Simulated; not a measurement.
Species: Pu VI. Configuration: [Rn] 5f(5/2: 2, 7/2: 0) 7s1 (not the ground configuration).

All-electron calculation, Dirac Kohn-Sham, relativistic LDA (MacDonald-Vosko exchange, VWN5 correlation), spin-unpolarised, spherical densities, finite nucleus; Fermi nuclear charge, rms radius 5.8948 fm. Program: a radial shooting solver on a logarithmic mesh with Libxc functionals.

Energy parts (hartree):
| part | energy |
|---|---|
| total | -29576.5446 |
| kinetic | 36412.0935 |
| electron-nucleus | -76369.9435 |
| Hartree | 10787.8762 |
| exchange-correlation | -406.5709 |

Orbitals (lengths in bohr, moments of r in powers of bohr; r(max) is where P^2 peaks; r(90%) holds 90 % of the orbital's charge):
| orbital | occ. | eigenvalue (hartree) | r(90%) | <r^4> | <r^2> | r(max) | small-component weight |
|---|---|---|---|---|---|---|---|
| 1s1/2 | 2 | -4445.603 | 0.0247 | 1.784e-07 | 0.0002491 | 0.007868 | 1.33e-01 |
| 2s1/2 | 2 | -840.0117 | 0.0871 | 0.00002391 | 0.003653 | 0.04724 | 3.14e-02 |
| 2p1/2 | 2 | -811.9203 | 0.0753 | 0.00001355 | 0.002502 | 0.03350 | 3.16e-02 |
| 2p3/2 | 4 | -657.8727 | 0.0891 | 0.00002636 | 0.003662 | 0.04265 | 2.65e-02 |
| 3s1/2 | 2 | -215.6491 | 0.211 | 0.0008470 | 0.02360 | 0.1333 | 1.08e-02 |
| 3p1/2 | 2 | -202.6189 | 0.203 | 0.0007133 | 0.02112 | 0.1232 | 1.08e-02 |
| 3p3/2 | 4 | -166.8757 | 0.229 | 0.001157 | 0.02719 | 0.1413 | 9.31e-03 |
| 3d3/2 | 4 | -146.0144 | 0.205 | 0.0007262 | 0.02032 | 0.1083 | 9.22e-03 |
| 3d5/2 | 6 | -138.7984 | 0.212 | 0.0008336 | 0.02193 | 0.1131 | 8.85e-03 |
| 4s1/2 | 2 | -57.52627 | 0.445 | 0.01698 | 0.1088 | 0.2962 | 3.98e-03 |
| 4p1/2 | 2 | -51.56511 | 0.447 | 0.01714 | 0.1081 | 0.2916 | 3.88e-03 |
| 4p3/2 | 4 | -42.12288 | 0.498 | 0.02657 | 0.1351 | 0.3266 | 3.29e-03 |
| 4d3/2 | 4 | -32.55843 | 0.504 | 0.02741 | 0.1334 | 0.3136 | 3.09e-03 |
| 4d5/2 | 6 | -30.82183 | 0.519 | 0.03091 | 0.1419 | 0.3237 | 2.95e-03 |
| 4f5/2 | 6 | -18.17901 | 0.522 | 0.03149 | 0.1334 | 0.2732 | 2.62e-03 |
| 4f7/2 | 8 | -17.71540 | 0.530 | 0.03337 | 0.1375 | 0.2775 | 2.56e-03 |
| 5s1/2 | 2 | -14.86927 | 0.903 | 0.2934 | 0.4581 | 0.6107 | 1.32e-03 |
| 5p1/2 | 2 | -12.49358 | 0.943 | 0.3461 | 0.4935 | 0.6262 | 1.23e-03 |
| 5p3/2 | 4 | -10.16166 | 1.05 | 0.5369 | 0.6147 | 0.6976 | 1.02e-03 |
| 5d3/2 | 4 | -6.63830 | 1.18 | 0.8511 | 0.7565 | 0.7473 | 8.33e-04 |
| 5d5/2 | 6 | -6.28179 | 1.22 | 0.9646 | 0.8053 | 0.7701 | 7.89e-04 |
| 6s1/2 | 2 | -4.04694 | 1.89 | 5.634 | 2.011 | 1.262 | 3.64e-04 |
| 6p1/2 | 2 | -3.28388 | 2.07 | 8.004 | 2.380 | 1.354 | 3.10e-04 |
| 6p3/2 | 4 | -2.80763 | 2.31 | 12.50 | 2.980 | 1.517 | 2.52e-04 |
| 5f5/2 | 2 | -2.45691 | 1.73 | 3.857 | 1.496 | 0.9351 | 4.46e-04 |
| 5f7/2 | 0 | -2.40414 | 1.76 | 4.127 | 1.548 | 0.9502 | 4.32e-04 |
| 7s1/2 | 1 | -1.59996 | 3.76 | 88.75 | 8.109 | 2.607 | 1.08e-04 |

The highest occupied level is 7s1/2 at -43.537 eV. The configuration is held as typed, so some empty levels lie below it. The electron density at the nucleus is 7.114e+06 e/bohr^3. The density falls to 0.001 e/bohr^3 at r = 3.82 bohr.

Run time: the run behind this needed 0.19 s on one thread (processor not recorded).
